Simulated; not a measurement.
Values are calculated unless marked as measured or tabulated.
Minus the highest occupied eigenvalue as an estimate of the ionisation energy, Fm to Fm19+. The LB94 potential has the -1/r tail that LDA and GGA lack but no energy functional. Code: a radial shooting solver on a logarithmic mesh with Libxc functionals. Model: Dirac Kohn-Sham, LB94 model potential, spin-unpolarised, spherical densities, finite nucleus; open shells fill j = l - 1/2 first; Fermi nuclear charge, rms radius 5.89 fm (estimated from 0.836 A^(1/3) + 0.57 fm).

species  configuration   HOMO  -e(HOMO) (eV)  <r> (bohr)  IE, NIST (eV)       kind
Fm       [Rn] 5f12 7s2  7s1/2          7.586        3.55            6.5  semi-emp.
Fm+      [Rn] 5f12 7s1  7s1/2         14.267        3.25           12.4  semi-emp.
Fm2+         [Rn] 5f12  5f7/2         26.210        1.12           23.2  semi-emp.
Fm3+         [Rn] 5f11  5f7/2         41.752        1.08           39.3  semi-emp.
Fm4+         [Rn] 5f10  5f7/2         58.710        1.04             55     theory
Fm5+          [Rn] 5f9  5f7/2         76.881        1.00             74     theory
Fm6+          [Rn] 5f8  5f7/2         96.132       0.975             93     theory
Fm7+          [Rn] 5f7  5f7/2         116.37       0.950            120     theory
Fm8+          [Rn] 5f6  6p3/2         137.78        1.41            136     theory
Fm9+          [Rn] 5f5  6p3/2         155.81        1.38            162     theory
Fm10+         [Rn] 5f4  6p3/2         174.39        1.35            185     theory
Fm11+     [Hg] 5f7 6p2  5f7/2         189.21       0.915            209     theory
Fm12+     [Hg] 5f6 6p2  5f5/2         215.53       0.883            237     theory
Fm13+     [Hg] 5f5 6p2  5f5/2         239.97       0.866            257     theory
Fm14+     [Hg] 5f5 6p1  5f5/2         261.85       0.857            276     theory
Fm15+         [Hg] 5f5  5f5/2         284.21       0.849            300     theory
Fm16+         [Hg] 5f4  5f5/2         310.40       0.834            326     theory
Fm17+         [Hg] 5f3  5f5/2         337.25       0.820            351     theory
Fm18+         [Hg] 5f2  5f5/2         364.75       0.806            377     theory
Fm19+         [Hg] 5f1  5f5/2         392.89       0.794            402     theory

Reference values: NIST Atomic Spectra Database (exp. = measured, semi-emp. = semi-empirical, theory = theoretical value adopted there). Spin polarisation and multiplet splitting are left out.

Beside tabulated values, note that spin-unpolarised runs miss the spin-polarisation part of the exchange energy of open shells.

Cost: 20 timed runs behind this took 0.16 to 3.7 s of wall time each (median 0.18 s), on one thread (processor not recorded).
